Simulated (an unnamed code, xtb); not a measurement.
One start, two levels: C2H10OSi2 (intended: SMILES O[SiH2]CC[SiH3]), bond Si5-H14 stretched by 0.5 A.

```xyz
15

O      0.8671    -2.2355     2.0336
Si    -0.1006    -1.4024     0.8871
C      0.4926     0.3757     0.7411
C     -0.4011     1.2239    -0.1688
Si    -0.1213     0.8709    -1.9933
H      0.6706    -1.7912     2.8967
H      0.0083    -2.0763    -0.4144
H     -1.5035    -1.4158     1.3281
H      0.4773     0.8125     1.7619
H      1.5433     0.3883     0.3809
H     -1.4726     1.0691     0.0796
H     -0.1640     2.2957    -0.0014
H      1.3041     1.0387    -2.3131
H     -0.6851    -0.9670    -2.4229
H     -0.9151     1.8135    -2.7951
```
Charge 0, spin multiplicity 1.

With GFN2-xTB (xtb 6.7.1) the first stationary point (minimum) lies 115.0 kJ/mol below the start; the intended bonds are there; point group C1.

**Question.** What does PBE0/def2-TZVP, restricted as run in the unnamed code give from the same start?

**Answer.** The same connectivity: the first stationary point (minimum) lies 125.3 kJ/mol below the start; the intended bonds are there; point group C1.
Distances (Å): O1–Si2 1.651, O1–H6 0.958, Si2–C3 1.876, Si2–H7 1.482, Si2–H8 1.493, C3–C4 1.535, C3–H9 1.098, C3–H10 1.096, C4–Si5 1.882, C4–H11 1.096, C4–H12 1.096, Si5–H13 1.489, Si5–H14 1.488, Si5–H15 1.488; angles (°): Si2–O1–H6 117.8, O1–Si2–C3 111.6, O1–Si2–H7 104.9, O1–Si2–H8 110.9, C3–Si2–H7 112.0, C3–Si2–H8 108.1, H7–Si2–H8 109.4, Si2–C3–C4 115.6, Si2–C3–H9 106.5, Si2–C3–H10 108.2, C4–C3–H9 109.7, C4–C3–H10 110.8, H9–C3–H10 105.6, C3–C4–Si5 115.9 (the first ones only). PBE0: Another start of this set ends 2.04 kJ/mol lower at this level (same bonds; that end against this one: another conformation, C–Si–O–H torsions 171° against 68°; C1). Bonds are judged by distance (1.2 times the sum of covalent radii, 1.32 for bridging hydrogen, 1.5 where pieces are held stiffly; atoms across a flat four-ring of two O, N, S or halogen bridges, and doubly bridged s-block atoms, are not joined).
